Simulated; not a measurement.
Relaxation of a periodic cell of 20 atoms, LiH₁₂ClO₆ (contents 6 H2O + 1 Li + 1 Cl, density as packed 1.24 g/cm³ with natural masses), to a largest force component of 0.3 eV/Å in at most 15 steps.

All numbers below come from DFT PBE-D3(BJ), scalar-relativistic, plane waves, PAW. Settings: accuracy low, cutoff 420 eV, k mesh 1x1x1, fermi-dirac smearing 0.02 eV, no spin polarisation.

```xyz
20
Lattice="5.8636 0.0000 0.0000 0.0000 5.8636 0.0000 0.0000 0.0000 5.8636" Properties=species:S:1:pos:R:3
O 2.324 1.190 4.880
H 3.237 1.353 5.159
H 2.229 1.716 4.072
O 3.624 3.756 2.853
H 3.329 3.649 3.770
H 4.399 4.332 2.922
O 2.333 1.219 1.689
H 2.375 0.399 2.203
H 1.530 1.655 2.008
O 5.330 1.606 3.810
H 4.370 1.554 3.930
H 5.477 1.231 2.929
O 4.357 4.914 4.885
H 4.334 5.856 4.661
H 5.184 4.811 5.379
O 1.241 4.151 3.980
H 0.959 3.548 4.683
H 0.410 4.490 3.615
Li 4.873 2.272 0.452
Cl 1.916 4.937 0.504
```

Task: Where does it end, and by what steps?

Result: The run ended unconverged. Limits of this set-up: coarse k mesh, low accuracy level. After 14 steps the energy has fallen by 7.689 eV; Li19 moved furthest, 2.04 Å. Joined: O4–Li19, O13–Li19, Li19–Cl20.

```json
{"step": "0", "energy less start (eV)": "0.0000", "largest force component (eV/Å)": "1.970", "accepted": "yes"}
{"step": "1", "energy less start (eV)": "-1.5795", "largest force component (eV/Å)": "1.548", "accepted": "yes"}
{"step": "2", "energy less start (eV)": "-2.7565", "largest force component (eV/Å)": "1.847", "accepted": "yes"}
{"step": "3", "energy less start (eV)": "-3.7535", "largest force component (eV/Å)": "1.607", "accepted": "yes"}
{"step": "4", "energy less start (eV)": "-4.6435", "largest force component (eV/Å)": "1.490", "accepted": "yes"}
{"step": "5", "energy less start (eV)": "-5.4384", "largest force component (eV/Å)": "1.447", "accepted": "yes"}
{"step": "6", "energy less start (eV)": "-5.9782", "largest force component (eV/Å)": "1.119", "accepted": "yes"}
{"step": "7", "energy less start (eV)": "-6.4109", "largest force component (eV/Å)": "0.751", "accepted": "yes"}
{"step": "8", "energy less start (eV)": "-6.7450", "largest force component (eV/Å)": "0.574", "accepted": "yes"}
{"step": "9", "energy less start (eV)": "-6.9985", "largest force component (eV/Å)": "0.515", "accepted": "yes"}
{"step": "10", "energy less start (eV)": "-7.2040", "largest force component (eV/Å)": "1.073", "accepted": "yes"}
{"step": "11", "energy less start (eV)": "-7.3552", "largest force component (eV/Å)": "0.802", "accepted": "yes"}
{"step": "12", "energy less start (eV)": "-7.4987", "largest force component (eV/Å)": "0.549", "accepted": "yes"}
{"step": "13", "energy less start (eV)": "-7.5904", "largest force component (eV/Å)": "0.550", "accepted": "yes"}
{"step": "14", "energy less start (eV)": "-7.6892", "largest force component (eV/Å)": "0.474", "accepted": "yes"}
```

```xyz
20
Lattice="5.8636 0.0000 0.0000 0.0000 5.8636 0.0000 0.0000 0.0000 5.8636" Properties=species:S:1:pos:R:3
O 1.710 1.014 5.196
H 2.459 0.450 5.477
H 2.037 1.483 4.398
O 3.875 3.881 2.535
H 3.010 3.652 2.972
H 4.385 4.261 3.283
O 2.698 1.029 2.114
H 2.272 0.178 1.859
H 2.248 1.661 1.509
O 4.862 1.605 3.902
H 4.353 1.788 3.080
H 5.797 1.859 3.736
O 4.661 5.137 4.973
H 4.633 6.043 4.522
H 5.585 5.147 5.342
O 1.546 3.302 3.802
H 1.393 3.667 4.702
H 1.056 3.864 3.161
Li 4.337 4.214 0.784
Cl 0.913 4.406 1.035
```

Time of the run: 21 s on 1 thread of AMD EPYC 7R13 Processor (Zen 3), on a shared host, peak memory 0.39 GiB.
